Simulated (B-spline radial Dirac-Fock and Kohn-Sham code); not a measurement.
ΔSCF core binding energies without Breit or QED terms, calculated with a B-spline atomic structure program.

A sound run for atomic einsteinium in the configuration [Rn] 5f11 7s2: The ground state converged in 11 iterations, with total energy -33952.76766 Ha, virial ratio 1.78305 and highest orbital energy -5.48 eV. ΔSCF binding energies: K (1s) 139352.9 eV, L3 (2p3/2) 20461.9 eV, M5 (3d5/2) 4382.7 eV.

A second run, with one unsound setting: The ground state converged in 11 iterations, with total energy -33947.10074 Ha, virial ratio 1.78302 and highest orbital energy -5.44 eV. ΔSCF binding energies: K (1s) 139350.8 eV, L3 (2p3/2) 20464.7 eV, M5 (3d5/2) 4385.9 eV.

```
iter   energy (Ha)        error
   1   -33944.39974154  4.97e+00
   2   -33946.67195942  2.73e-01
   3   -33947.07971678  9.27e-02
   4   -33947.09856922  4.05e-02
   5   -33947.10039066  8.93e-03
   6   -33947.10062505  2.79e-03
   7   -33947.10071501  1.13e-03
   8   -33947.10074047  1.15e-04
   9   -33947.10074166  2.77e-05
  11   -33947.10074173  4.09e-07
```

Q: Which fault fits the second run best?
A. spline order too low
B. tolerance below the noise
C. overfilled shell
D. damping too heavy

A: A. The input had order = 3: order is too low for an accurate radial basis.
